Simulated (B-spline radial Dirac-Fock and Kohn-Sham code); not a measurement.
## Compton profile of Am⁺

System: Am⁺, configuration [Rn] 5f8 (not the ground configuration).

Level of theory: the impulse approximation on Dirac-Fock densities; a radial B-spline solver. pz is in atomic units of momentum; subshell profiles are per electron, for a selection of subshells; open shells are spread over both j values by their weights.

```tsv
pz	J total	J 3d5/2	J 5d3/2	J 5d5/2	J 6p3/2
0.65	9.489	0.0242	0.135	0.140	0.361
0.94	8.415	0.0242	0.135	0.140	0.237
1.4	6.901	0.0242	0.132	0.136	0.0802
2	5.708	0.0242	0.121	0.123	0.0206
2.9	4.364	0.0242	0.0849	0.0831	0.0167
4.2	2.928	0.0242	0.0324	0.0295	0.00570
6.1	2.062	0.0241	0.00670	0.00637	0.00169
8.8	1.380	0.0233	0.00520	0.00511	0.000937
13	0.7313	0.0199	0.00144	0.00125	0.000179
19	0.3608	0.0123	0.000392	0.000404	0.000111
27	0.1692	0.00473	0.000294	0.000279	1.75e-05
39	0.06842	0.000928	7.83e-05	6.57e-05	1.16e-05
57	0.02441	9.23e-05	9.05e-06	6.60e-06	4.74e-06
83	0.008648	5.86e-06	< 1e-6	< 1e-6	< 1e-6
120	0.003003	< 1e-6	< 1e-6	< 1e-6	< 1e-6
```

**Question.** What is the peak value J(0), and which subshell contributes most to it?

**Answer.** J(0) = 10.51. The 6p3/2 subshell gives the largest part, 17 %.

Mean momentum ⟨p⟩ by subshell (a.u.): 1s1/2 119, 2s1/2 42.1, 2p1/2 54.4, 2p3/2 42.9, 3s1/2 20.7, 3p1/2 24.7, 3p3/2 21.2, 3d3/2 25.5, 3d5/2 24.5, 4s1/2 11.1, 4p1/2 12.5, 4p3/2 11.1, 4d3/2 12.5, 4d5/2 12.1, 4f5/2 13.3, 4f7/2 13.1, 5s1/2 5.60, 5p1/2 6.04, 5p3/2 5.36, 5d3/2 5.45, 5d5/2 5.25, 5f5/2 3.82, 5f7/2 3.65, 6s1/2 2.28, 6p1/2 2.30, 6p3/2 1.90.

Values without a named source are computed, but for edge energies of neutral atoms, which are taken from tables.
